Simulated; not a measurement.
**Molecular dynamics of C$_{2}$H$_{8}$AlCl**

The input (input.yaml):

```yaml
crystal:
  periodic: [false, false, false]
  atoms:
    - { symbol: Al, position_ang: [-0.04703, -0.250895, 0.020358] }
    - { symbol: C, position_ang: [0.037459, -0.155938, 2.169091] }
    - { symbol: H, position_ang: [-0.726247, -0.533622, 2.880205] }
    - { symbol: H, position_ang: [1.047879, -0.385095, 2.562808] }
    - { symbol: H, position_ang: [-0.100095, 0.950351, 2.166895] }
    - { symbol: C, position_ang: [1.703013, -0.089249, -0.844498] }
    - { symbol: H, position_ang: [2.45255, -0.741973, -0.352438] }
    - { symbol: H, position_ang: [1.644609, -0.374506, -1.914388] }
    - { symbol: H, position_ang: [2.069753, 0.956964, -0.794672] }
    - { symbol: Cl, position_ang: [-1.850743, 0.725661, -0.642736] }
    - { symbol: H, position_ang: [-0.477879, -1.924185, 0.396242] }
    - { symbol: H, position_ang: [-0.325968, -1.321315, 1.288032] }
basis:
  gaussian: { orbitals: cc-pVDZ }
hamiltonian:
  xc: pbe
md:
  timestep: 0.5
  n_steps: 200
  ensemble: nve
  temperature: 300.0
  initial_velocities: maxwell_boltzmann
  seed: 9358
```

Command:

```bash
$ dft run input.yaml --threads 2 --pin off --max-ram 3072MiB --backend cpu --events-out ev --progress --plain --runs-dir out
```

It starts at the highest image of a converged band, a first-order saddle point between two minima.

Output, in part (one step line in 7, the closing report, with atoms numbered from 0):

```
md step     0: t =     0.00 fs  T =   300.0 K  F+E_penalty+E_count = -21312.30609400 eV  E_kin = 0.387780 eV  conserved = -21311.91831401 eV  (27 SCF iters)
md step     7: t =     3.50 fs  T =   261.2 K  F+E_penalty+E_count = -21312.25530293 eV  E_kin = 0.337603 eV  conserved = -21311.91769978 eV  (29 SCF iters)
md step    14: t =     7.00 fs  T =   260.7 K  F+E_penalty+E_count = -21312.25464963 eV  E_kin = 0.336969 eV  conserved = -21311.91768058 eV  (30 SCF iters)
md step    21: t =    10.50 fs  T =   370.4 K  F+E_penalty+E_count = -21312.39693412 eV  E_kin = 0.478840 eV  conserved = -21311.91809413 eV  (29 SCF iters)
md step    28: t =    14.00 fs  T =   538.8 K  F+E_penalty+E_count = -21312.61410715 eV  E_kin = 0.696442 eV  conserved = -21311.91766552 eV  (29 SCF iters)
md step    35: t =    17.50 fs  T =   756.3 K  F+E_penalty+E_count = -21312.89575111 eV  E_kin = 0.977552 eV  conserved = -21311.91819936 eV  (30 SCF iters)
md step    42: t =    21.00 fs  T =   894.2 K  F+E_penalty+E_count = -21313.07430017 eV  E_kin = 1.155898 eV  conserved = -21311.91840232 eV  (30 SCF iters)
md step    49: t =    24.50 fs  T =   942.5 K  F+E_penalty+E_count = -21313.13619688 eV  E_kin = 1.218213 eV  conserved = -21311.91798418 eV  (29 SCF iters)
md step    56: t =    28.00 fs  T =   959.2 K  F+E_penalty+E_count = -21313.15829258 eV  E_kin = 1.239872 eV  conserved = -21311.91842093 eV  (29 SCF iters)
md step    63: t =    31.50 fs  T =   907.2 K  F+E_penalty+E_count = -21313.09068581 eV  E_kin = 1.172593 eV  conserved = -21311.91809313 eV  (29 SCF iters)
md step    70: t =    35.00 fs  T =   857.7 K  F+E_penalty+E_count = -21313.02634257 eV  E_kin = 1.108629 eV  conserved = -21311.91771394 eV  (30 SCF iters)
md step    77: t =    38.50 fs  T =   858.9 K  F+E_penalty+E_count = -21313.02826907 eV  E_kin = 1.110241 eV  conserved = -21311.91802784 eV  (29 SCF iters)
md step    84: t =    42.00 fs  T =   852.3 K  F+E_penalty+E_count = -21313.01938450 eV  E_kin = 1.101718 eV  conserved = -21311.91766603 eV  (28 SCF iters)
md step    91: t =    45.50 fs  T =   870.6 K  F+E_penalty+E_count = -21313.04314075 eV  E_kin = 1.125341 eV  conserved = -21311.91779951 eV  (29 SCF iters)
md step    98: t =    49.00 fs  T =   864.9 K  F+E_penalty+E_count = -21313.03603092 eV  E_kin = 1.117968 eV  conserved = -21311.91806324 eV  (26 SCF iters)
md step   105: t =    52.50 fs  T =   825.6 K  F+E_penalty+E_count = -21312.98505871 eV  E_kin = 1.067181 eV  conserved = -21311.91787774 eV  (29 SCF iters)
md step   112: t =    56.00 fs  T =   796.3 K  F+E_penalty+E_count = -21312.94742150 eV  E_kin = 1.029317 eV  conserved = -21311.91810434 eV  (30 SCF iters)
md step   119: t =    59.50 fs  T =   767.1 K  F+E_penalty+E_count = -21312.90986096 eV  E_kin = 0.991555 eV  conserved = -21311.91830549 eV  (30 SCF iters)
md step   126: t =    63.00 fs  T =   714.1 K  F+E_penalty+E_count = -21312.84100174 eV  E_kin = 0.923010 eV  conserved = -21311.91799127 eV  (30 SCF iters)
md step   133: t =    66.50 fs  T =   691.4 K  F+E_penalty+E_count = -21312.81178683 eV  E_kin = 0.893666 eV  conserved = -21311.91812130 eV  (29 SCF iters)
md step   140: t =    70.00 fs  T =   699.9 K  F+E_penalty+E_count = -21312.82267869 eV  E_kin = 0.904659 eV  conserved = -21311.91801955 eV  (31 SCF iters)
md step   147: t =    73.50 fs  T =   723.6 K  F+E_penalty+E_count = -21312.85305544 eV  E_kin = 0.935301 eV  conserved = -21311.91775460 eV  (29 SCF iters)
md step   154: t =    77.00 fs  T =   757.0 K  F+E_penalty+E_count = -21312.89656213 eV  E_kin = 0.978505 eV  conserved = -21311.91805752 eV  (27 SCF iters)
md step   161: t =    80.50 fs  T =   754.1 K  F+E_penalty+E_count = -21312.89252481 eV  E_kin = 0.974741 eV  conserved = -21311.91778370 eV  (30 SCF iters)
md step   168: t =    84.00 fs  T =   773.4 K  F+E_penalty+E_count = -21312.91749803 eV  E_kin = 0.999651 eV  conserved = -21311.91784703 eV  (29 SCF iters)
md step   175: t =    87.50 fs  T =   786.9 K  F+E_penalty+E_count = -21312.93546105 eV  E_kin = 1.017198 eV  conserved = -21311.91826273 eV  (28 SCF iters)
md step   182: t =    91.00 fs  T =   756.9 K  F+E_penalty+E_count = -21312.89633407 eV  E_kin = 0.978359 eV  conserved = -21311.91797468 eV  (29 SCF iters)
md step   189: t =    94.50 fs  T =   760.6 K  F+E_penalty+E_count = -21312.90121483 eV  E_kin = 0.983169 eV  conserved = -21311.91804575 eV  (30 SCF iters)
md step   196: t =    98.00 fs  T =   806.7 K  F+E_penalty+E_count = -21312.96102172 eV  E_kin = 1.042733 eV  conserved = -21311.91828884 eV  (30 SCF iters)
md step   200: t =   100.00 fs  T =   822.7 K  F+E_penalty+E_count = -21312.98127106 eV  E_kin = 1.063468 eV  conserved = -21311.91780296 eV  (28 SCF iters)
Total energy: -21312.98132536 eV, -783.2376172493 hartree
Atom 0 at     0.088166     0.390472     0.347566 Å, force    -0.005579    -0.654727    -0.549347 eV/Å
Atom 1 at     0.123350     0.067833     2.228465 Å, force    -0.012143     0.610322     0.610675 eV/Å
Atom 2 at    -0.432210    -0.891033     2.211482 Å, force     0.098391    -0.331682     0.318623 eV/Å
Atom 3 at     1.159229    -0.051756     2.626129 Å, force    -0.382003    -0.117819    -0.017482 eV/Å
Atom 4 at    -0.469440     0.766706     2.853444 Å, force     0.120276    -0.078591     0.076174 eV/Å
Atom 5 at     1.377766    -0.264844    -0.935129 Å, force    -0.146736     1.036555    -0.813093 eV/Å
Atom 6 at     2.099814    -1.033538    -0.705017 Å, force     0.566270    -0.674803     0.488093 eV/Å
Atom 7 at     0.761666    -0.594625    -1.800399 Å, force     0.160787     0.027361    -0.034270 eV/Å
Atom 8 at     1.961666     0.624515    -1.282213 Å, force     0.010513    -0.171677    -0.158335 eV/Å
Atom 9 at    -1.755706     0.617271    -0.729589 Å, force    -0.409740     0.355114     0.079003 eV/Å
Atom 10 at    -1.775199    -7.801089    -1.233973 Å, force     0.054364     0.520363     0.533125 eV/Å
Atom 11 at    -1.829997    -8.322382    -1.768333 Å, force    -0.054401    -0.520417    -0.533166 eV/Å
Dipole moment:     0.391918     0.044550     0.282789 e Å
```

The run went to its last step. The conserved energy stayed within 0.075 meV per atom of its start (net change 0.043 meV per atom), so the integration is sound. The system heated up, since it started high on the potential surface and ran downhill. A run of 0.1 ps of so small a system gives no equilibrium averages. The orbitals stay closed-shell, which can raise the energy where a bond breaks towards radicals; this wasn't checked here.

The step under study would form Al1–H11, C2–H12 and break Al1–C2, H11–H12. These pairs go: Al1–H11 1.77 → 8.55 Å, C2–H12 1.51 → 9.50 Å, Al1–C2 2.15 → 1.91 Å, H11–H12 1.09 → 0.75 Å. In the last frame they stand as before the step (other bonds may differ from the relaxed reactants and products). Also parted: Al1–H12 1.68 → 9.17 Å. It ends as C2H6AlCl + H2. Pairs count as bonded within 1.25 times the sum of covalent radii (0.12 Å more for H–H).

Last frame:

```xyz
12
Properties=species:S:1:pos:R:3
Al 0.088 0.391 0.348
C 0.123 0.068 2.228
H -0.432 -0.891 2.212
H 1.159 -0.052 2.626
H -0.469 0.767 2.853
C 1.378 -0.265 -0.935
H 2.100 -1.034 -0.705
H 0.762 -0.595 -1.800
H 1.962 0.625 -1.282
Cl -1.756 0.617 -0.730
H -1.775 -7.801 -1.234
H -1.830 -8.322 -1.768
```

Run time: 4.6 min on 2 threads of AMD EPYC 7R13 Processor (Zen 3), on a shared host, peak memory 0.17 GiB.
